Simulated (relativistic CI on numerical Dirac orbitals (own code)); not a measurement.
**Calculated levels, Db60+**

These numbers are calculated, not measured: Dirac-Coulomb-Breit CI, KLI orbitals optimised for each configuration, QED by a radiative potential, unscaled Slater integrals (own radial code, finite nucleus).

CI space (outside the closed core [Ar] 3d10): 4s²4p⁶4d⁹, 4s²4p⁶4d⁸4f, 4s²4p⁵4d¹⁰, 4s²4p⁵4d⁹4f, 4s4p⁶4d¹⁰, 4s4p⁶4d⁹4f, 4s²4p⁶4d⁸5s, 4s²4p⁶4d⁷4f5s, 4s²4p⁶4d⁸5p, 4s²4p⁵4d⁹5s, 4s²4p⁶4d⁸5f, 4s²4p⁶4d⁷5s5p, 4p⁶4d¹⁰4f, 4s²4p⁵4d⁹5d, 4s²4p⁶4d⁸6p, 4p⁶4d¹⁰5p, 4p⁶4d⁹4f², 4p⁶4d⁸4f³, 4p⁵4d¹⁰4f², 4p⁵4d⁹4f³, 4p⁶4d⁸4f²5s, 4s²4p⁶4d⁷5s², 4s²4p⁶4d⁶4f5s², 4s²4p⁵4d⁷4f5s², 4s4p⁶4d⁷4f5s², 4p⁶4d¹⁰5s, 4p⁵4d¹⁰4f5s. Double excitations out of closed p, d and f shells are left out; levels of such configurations are missing from the list, as are those of other unlisted configurations, and high levels can miss mixing partners. These lack a partner that the ground configuration has and come out too high: 4s²4p⁶4d⁸5p, 4s²4p⁵4d⁹5s, 4s²4p⁶4d⁸5f, 4s²4p⁵4d⁹5d, 4s²4p⁶4d⁸6p.

The lowest level is 4s²4p⁶4d⁹ ²D5/2, with 100 % of that term; Hund's rules for 4s²4p⁶4d⁹ give ²D with J = 5/2, in agreement.

| No. | Configuration | Term | J | E (eV) | % | Next component (%) | Lifetime (s) | jj configuration (%) |
| --- | --- | --- | --- | --- | --- | --- | --- | --- |
| 1 | 4s²4p⁶4d⁹ | ²D | 5/2 | 0.000 | 100 |  |  | 4d5/2^5 (100) |
| 2 | 4s²4p⁶4d⁹ | ²D | 3/2 | 109.112 | 100 |  | 9.19e-08 | 4d3/2^3 4d5/2^6 (100) |
| 3 | 4s²4p⁶4d⁸4f | ²F° | 5/2 | 341.283 | 29 | 26 ⁴D° | 5.22e-10 | 4d5/2^4 4f5/2 (100) |
| 4 | 4s²4p⁶4d⁸4f | ⁴P° | 3/2 | 343.857 | 35 | 20 ⁴D° | 6.00e-11 | 4d5/2^4 4f5/2 (98) |
| 5 | 4s²4p⁶4d⁸4f | ⁴F° | 7/2 | 345.028 | 38 | 21 ²G° | 2.15e-10 | 4d5/2^4 4f5/2 (96) |
| 6 | 4s²4p⁶4d⁸4f | ²I° | 13/2 | 347.912 | 45 | 31 ⁴I° |  | 4d5/2^4 4f5/2 (100) |
| 7 | 4s²4p⁶4d⁸4f | ⁴G° | 9/2 | 349.889 | 33 | 23 ²H° | 3.84e-04 | 4d5/2^4 4f5/2 (99) |
| 8 | 4s²4p⁶4d⁸4f | ²F° | 5/2 | 350.623 | 38 | 19 ⁴F° | 2.69e-09 | 4d5/2^4 4f5/2 (96) |
| 9 | 4s²4p⁶4d⁸4f | ⁴H° | 11/2 | 352.139 | 36 | 30 ²H° | 2.66e-03 | 4d5/2^4 4f5/2 (99) |
| 10 | 4s²4p⁶4d⁸4f | ²G° | 7/2 | 355.822 | 34 | 23 ⁴F° | 1.41e-08 | 4d5/2^4 4f5/2 (98) |
| 11 | 4s²4p⁶4d⁸4f | ²D° | 3/2 | 356.891 | 48 | 24 ⁴D° | 3.89e-09 | 4d5/2^4 4f5/2 (98) |
| 12 | 4s²4p⁶4d⁸4f | ²H° | 9/2 | 359.948 | 37 | 26 ²G° | 3.69e-04 | 4d5/2^4 4f5/2 (99) |
| 13 | 4s²4p⁶4d⁸4f | ²P° | 1/2 | 360.914 | 50 | 46 ⁴D° | 7.01e-08 | 4d5/2^4 4f5/2 (100) |
| 14 | 4s²4p⁶4d⁸4f | ²F° | 5/2 | 372.267 | 53 | 23 ⁴G° | 1.11e-08 | 4d5/2^4 4f5/2 (97) |
| 15 | 4s²4p⁶4d⁸4f | ⁴I° | 15/2 | 377.814 | 82 | 18 ²K° | 5.89e-06 | 4d5/2^4 4f7/2 (100) |
| 16 | 4s²4p⁶4d⁸4f | ²P° | 1/2 | 378.579 | 47 | 31 ²S° | 1.81e-09 | 4d5/2^4 4f7/2 (100) |
| 17 | 4s²4p⁶4d⁸4f | ²G° | 9/2 | 379.311 | 53 | 32 ⁴F° | 1.64e-06 | 4d5/2^4 4f7/2 (99) |
| 18 | 4s²4p⁶4d⁸4f | ⁴H° | 13/2 | 381.723 | 68 | 29 ²I° | 5.42e-06 | 4d5/2^4 4f7/2 (100) |
| 19 | 4s²4p⁶4d⁸4f | ²F° | 7/2 | 385.006 | 50 | 24 ⁴D° | 1.69e-09 | 4d5/2^4 4f7/2 (98) |
| 20 | 4s²4p⁶4d⁸4f | ²H° | 11/2 | 385.511 | 47 | 46 ⁴G° | 3.89e-06 | 4d5/2^4 4f7/2 (99) |
| 21 | 4s²4p⁶4d⁸4f | ²P° | 3/2 | 386.735 | 36 | 23 ²D° | 1.26e-11 | 4d5/2^4 4f7/2 (80) |
| 22 | 4s²4p⁶4d⁸4f | ²G° | 9/2 | 392.061 | 46 | 37 ⁴F° | 3.29e-06 | 4d5/2^4 4f7/2 (99) |
| 23 | 4s²4p⁶4d⁸4f | ²D° | 5/2 | 395.524 | 48 | 26 ²F° | 5.31e-10 | 4d5/2^4 4f7/2 (96) |
| 24 | 4s²4p⁶4d⁸4f | ⁴G° | 11/2 | 395.855 | 50 | 41 ²H° | 3.09e-06 | 4d5/2^4 4f7/2 (100) |
| 25 | 4s²4p⁶4d⁸4f | ²D° | 3/2 | 399.304 | 38 | 34 ²P° | 8.84e-12 | 4d5/2^4 4f7/2 (97) |
| 26 | 4s²4p⁶4d⁸4f | ²F° | 7/2 | 407.393 | 53 | 21 ⁴D° | 9.90e-10 | 4d5/2^4 4f7/2 (99) |
| 27 | 4s²4p⁶4d⁸4f | ²F° | 7/2 | 408.279 | 25 | 23 ²G° | 8.34e-13 | 4d5/2^4 4f7/2 (77) |
| 28 | 4s²4p⁶4d⁸4f | ²F° | 5/2 | 408.364 | 26 | 21 ²D° | 8.16e-13 | 4d5/2^4 4f7/2 (80) |
| 29 | 4s²4p⁵4d¹⁰ | ²P° | 3/2 | 422.474 | 58 | 12 4s²4p⁶4d⁸4f ²P° | 1.27e-12 | 4p3/2^3 (58) |
| 30 | 4s²4p⁶4d⁸4f | ⁴F° | 3/2 | 446.946 | 75 | 13 ²D° | 2.68e-10 | 4d3/2^3 4d5/2^5 4f5/2 (98) |

Energies count from the lowest computed level; ° marks odd parity; lifetimes are radiative, by E1, M1, E2, M2, E3 decay to levels of this space only; some are left blank where a channel outside the calculation adds to the decay or the decay crosses a small, uncertain gap. Filled j subshells are mostly left out of the jj labels.

The mean weight of the leading LS term, summed over parents, in these 30 levels is 49 %, and that of the leading jj configuration (from the same eigenvectors) 95 %, so jj coupling describes them better and the LS labels are nominal.

At this charge energies of transitions that change n are usually good to better than 1 %, and those within a shell (Δn = 0) to a few per cent.

LS names give the leading component of a level, which can be under half, so a name can repeat, a term be missing and a line seem to break the LS rules.

Run time: the run behind this needed 8.2 s of wall time on one thread of AMD EPYC 7B13 (Zen 3). The host was shared with other jobs.
